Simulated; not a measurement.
Species: N3+. Configuration: 1s1 2s2 2p1 (not the ground configuration). All-electron calculation, non-relativistic Kohn-Sham, PBE, spin-unpolarised, spherical densities, point nucleus. Program: a radial shooting solver on a logarithmic mesh with Libxc functionals.

X-ray form factor f0, the Fourier transform of the density (f0(0) = 4):

| sin(theta)/lambda (1/angstrom) | f0 (electrons) |
|---|---|
| 0.05 | 3.934 |
| 0.1 | 3.747 |
| 0.15 | 3.461 |
| 0.2 | 3.111 |
| 0.25 | 2.733 |
| 0.3 | 2.360 |
| 0.4 | 1.712 |
| 0.5 | 1.255 |
| 0.6 | 0.975 |
| 0.8 | 0.733 |
| 1 | 0.649 |
| 1.25 | 0.568 |
| 1.5 | 0.479 |
| 2 | 0.313 |

The run behind this took 0.04 s of wall time on one thread (processor not recorded).
